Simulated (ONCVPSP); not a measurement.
# Am (Z = 95), ONCV: configuration errors across variants

```
Element                 : americium
Generator               : ONCVPSP 4.0.1
Type                    : optimised norm-conserving Vanderbilt (ONCV)
Functional              : Wu-Cohen
Relativity              : fully relativistic
Frozen core             : [Xe] 4f14 5d10 5f6
Valence charge          : 11
Reference configuration : 6s2 6p6 6d1 (charge +2)
Partial waves           : 6s: rc 1.95 bohr, ncon 4, nbas 8, qcut 5.3 1/bohr, 2 projectors, debl 1.7 Ha; 6p: rc 2.50 bohr, ncon 4, nbas 7, qcut 6.1 1/bohr, 3 projectors, debl 2.2 Ha; 6d: rc 4.00 bohr, ncon 3, nbas 8, qcut 4.2 1/bohr, 3 projectors, debl 2 Ha
Local potential         : polynomial inside 1.50 bohr (lpopt 5, dvloc0 0 Ha)
Core correction         : none
```

Open shells are filled in proportion to 2j + 1.

In the s channel the program set the typed energies aside and used -2.479, 0.250 Ha.

All-electron excitation energies from the reference (eV): (1) 6s2 6p6 6d1 7s2 -19.659; (2) 6s2 6p6 6d1 7s1 -12.580; (3) 6s2 6p6 6d0 18.586; (4) 6s2 6p5 6d1 7s2 11.367.

2 further variants failed, have other tests or another functional or relativity, and are left out.

Errors AE − PS in meV (a dash: test not solved or not reliable):

```csv
change,(1),(2),(3),(4),bound ghosts,GHOST(+) flags above zero
base,+76,+25,-13,+30,none,"s, p3/2, d5/2, p1/2, d3/2"
"local potential polynomial inside 1.40 bohr (lpopt 5, dvloc0 2 Ha)",+76,+25,-13,+31,none,"s, p3/2, d5/2, p1/2, d3/2"
p: qcut 6.4,+76,+25,-13,+34,none,"s, p3/2, d5/2, p1/2, d3/2"
"local potential polynomial inside 1.50 bohr (lpopt 5, dvloc0 6 Ha)",+73,+24,-13,+27,none,"s, d3/2"
```

Question: Give the same row for: d: rc 5.82.

Answer: -0.8, +8.6, +224, -11; bound ghosts: none; GHOST(+) flags above zero: s, p3/2, d5/2, p1/2, d3/2.

Run times: 5 timed runs behind this took 16 to 18 s of wall time each (median 16 s), on one thread (processor not recorded).
